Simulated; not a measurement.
Results of a calculation; reference values are marked as such.
Sg+, 105 electrons, occupied as [Rn] 5f14 6d3 7s2 (the NIST ground configuration). Code: a radial shooting solver on a logarithmic mesh with Libxc functionals. Model: scalar-relativistic Kohn-Sham, PBEsol, spin-polarised, spherical densities, finite nucleus; open shells are filled with parallel spins first (spin-orbit coupling, left out, can overturn this in heavy ions); Fermi nuclear charge, rms radius 5.97 fm (estimated from 0.836 A^(1/3) + 0.57 fm).

Normalised radial functions P(r) = r R(r), r in bohr:

```
   r/bohr * 7s down (the largest magnitude, 0.695, reaches the edge; | marks zero)
0.0007707                             |*
 0.001061                             | *
 0.001462                             | *
 0.002029                             | *
 0.002794                             | *
 0.003879                             | *
 0.005341                             | *
 0.007415                             |*
  0.01021                             |*
  0.01406                            *|
  0.01952                           * |
  0.02688                          *  |
  0.03732                           * |
  0.05139                             *
  0.07077                             |   *
  0.09825                             |   *
   0.1353                            *|
   0.1878                       *     |
   0.2587                           * |
   0.3562                             |      *
   0.4945                             |     *
   0.6809                     *       |
   0.9453                *            |
    1.302                             |*
    1.807                             |                   *
    2.489                             |                          *
    3.427                             |                    *
    4.758                             |        *
    6.552                             | *
    9.095                             *
    12.53                             *
```

7s down: eigenvalue -13.309 eV, 6 radial nodes at r = 0.0116, 0.0496, 0.129, 0.278, 0.573, 1.28 bohr, <r> = 2.83 bohr, 90 % of the charge inside 4.10 bohr.

The run behind this took 0.36 s of wall time on one thread (processor not recorded).
